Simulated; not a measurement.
Task: These are the eigenvalues of the occupied orbitals of an atom or ion with whole-number occupations (eV). All-electron calculation, Dirac Kohn-Sham, PBE, spin-unpolarised, spherical densities, finite nucleus; Fermi nuclear charge, rms radius of each element as measured or else 0.836 A^(1/3) + 0.57 fm. Program: a radial shooting solver on a logarithmic mesh with Libxc functionals.

1s1/2: -182191.2
2s1/2: -36679.01
2p1/2: -35721.52
2p3/2: -25937.14
3s1/2: -9767.982
3p1/2: -9297.868
3p3/2: -6942.879
3d3/2: -6201.116
3d5/2: -5789.269
4s1/2: -2752.974
4p1/2: -2523.636
4p3/2: -1857.985
4d3/2: -1499.412
4d5/2: -1389.763
4f5/2: -918.6126
4f7/2: -886.6129
5s1/2: -694.1696
5p1/2: -592.7645
5p3/2: -405.4598
5d3/2: -257.3491
5d5/2: -230.5410
6s1/2: -117.0367
6p1/2: -81.8041
5f5/2: -57.9162
5f7/2: -52.5600
6p3/2: -45.3266
7s1/2: -8.0282
6d3/2: -7.3021
6d5/2: -4.8941

Which element is it, and in what charge state? The configuration may be excited. Open shells, if any, are shared by 2j + 1.

Result: Z = 110, darmstadtium, charge 0: Ds in [Rn] 5f14 6d9 7s1. The list shows which subshells hold electrons but not how many an open one holds; the 1s level, -6695.4 hartree, gives Z - s = 115.7 by -(Z - s)^2/2, which with screening and relativity narrows Z to a few neighbours, and the depths of the outer levels then fix element, charge and occupations together.

Run time: the calculation behind this took 0.26 s of wall time on one thread (processor not recorded).
